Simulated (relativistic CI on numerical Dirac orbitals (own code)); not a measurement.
# Hs10+: sensitivity of the levels to the model

Base calculation: Dirac-Coulomb-Breit CI, KLI orbitals optimised for each configuration, model QED, unscaled Slater integrals.

Configuration list (outside the closed core [Xe] 4f14 5d10): 5f¹²6s²6p⁶, 5f¹⁴6s²6p⁴, 5f¹³6s²6p⁵, 5f¹²6s²6p⁵6d, 5f¹⁴6s6p⁵, 5f¹³6s²6p⁴6d, 5f¹⁴6p⁶, 5f¹³6s6p⁶, 5f¹⁰6s²6p⁶6d², 5f¹³6s²6p⁴7s, 5f¹¹6s²6p⁶6d, 5f¹²6s6p⁶6d, 5f¹³6s²6p⁴7p, 5f¹²6s²6p⁵7s, 5f¹¹6s²6p⁶5g, 5f¹¹6s²6p⁶7s, 5f¹³6s²6p⁴6f, 5f¹²6s²6p⁵6g, 5f¹³6s²6p⁴5g, 5f¹²6s6p⁶6f, 5f¹³6s²6p⁴6g, 5f¹³6s6p⁵7p, 5f¹²6s²6p⁵7d, 5f¹³6p⁶6d, 5f¹³6p⁶7s, 5f¹³6p⁶5g. Levels of other configurations are missing.

Variants: (1) P86 correlation estimate; (2) QED terms removed; (3) only the first 3 configurations. Shifts of the energy above 5f¹⁴6s²6p⁴ ³P2, in cm⁻¹, for the lowest level and the first level of each name with at least 55 % of one term (blank where a level changes its place among those of its configuration and J or its character, or is not in the variant):

```tsv
Level	Base	Δ(1)	Δ(2)	Δ(3)
5f¹⁴6s²6p⁴ ³P2	0	0	0	0
5f¹⁴6s²6p⁴ ¹S0	25699	+7	+5	+1479
5f¹³6s²6p⁵ ³F4	77591	+2253	-815	+440
5f¹³6s²6p⁵ ³G5	81393	+2247	-808	+621
5f¹³6s²6p⁵ ¹D2	97032	+2233	-797	+742
5f¹³6s²6p⁵ ³D1	127640	+2248	-929	+819
5f¹²6s²6p⁶ ³H6	170811	+4337	-1703	+1486
5f¹²6s²6p⁶ ³F4	177087	+4317	-1690	+1575
5f¹²6s²6p⁶ ³H5	205080	+4337	-1823	+1463
5f¹²6s²6p⁶ ³F3	212895	+4331	-1820	+1594
5f¹²6s²6p⁶ ³P0	224848	+4323	-1712	+2408
5f¹²6s²6p⁶ ³P2	229704	+4324	-1818	+1858
5f¹²6s²6p⁶ ¹I6	236443	+4338	-1818	+1809
5f¹²6s²6p⁶ ³P1	240246	+4225	-1776	+1966
5f¹²6s²6p⁶ ³H4	244617	+4329	-1941	+1458
5f¹⁴6s²6p⁴ ³P1	290338	+108	+104	+1257
5f¹⁴6s²6p⁴ ¹D2	303821	+177	+73	+1138
5f¹²6s²6p⁶ ¹S0	306019	+4308	-1904	+2649
5f¹³6s²6p⁵ ³D3	383835	+2253	-688	+846
5f¹³6s²6p⁵ ³G3	413356	+2250	-813	+712
5f¹³6s²6p⁴6d ³P°0	429812	+5343	-334	
5f¹³6s²6p⁴6d ⁵I°8	451000	+5337	-394
```

At this charge transitions that keep the count of f electrons are usually good to a few per cent. Terms inside the open d or f shell come out 10 to 20 % too wide with unscaled integrals. Levels and lines within the n = 5 or 6 shells can be off by up to 10 % or somewhat more, and those that change n by about 2 %, since core polarisation is missing. Levels that differ in their count of f electrons can be misplaced by several ten thousand cm⁻¹, since the correlation energy of f electrons is missing or only estimated; rates across such gaps can be off by orders of magnitude. The computed lowest level isn't the tabulated ground level, which NIST ASD gives as 5f12 3H6; for such ions that label comes from theory and may be the wrong one.

Ionisation energy from one configuration of each of the two ions, the ground ones as tabulated or assumed: base 203.096 eV; P86 correlation estimate 204.996 eV; QED terms removed 203.02 eV. The NIST ASD value (theoretical) is 206.1 ± 2.4 eV.

LS names give the leading component of a level, which can be under half, so a name can repeat, a term be missing and a line seem to break the LS rules.

Time and hardware: 4 timed runs behind this took 0.38 to 31 s of wall time each, on one thread (processor not recorded).
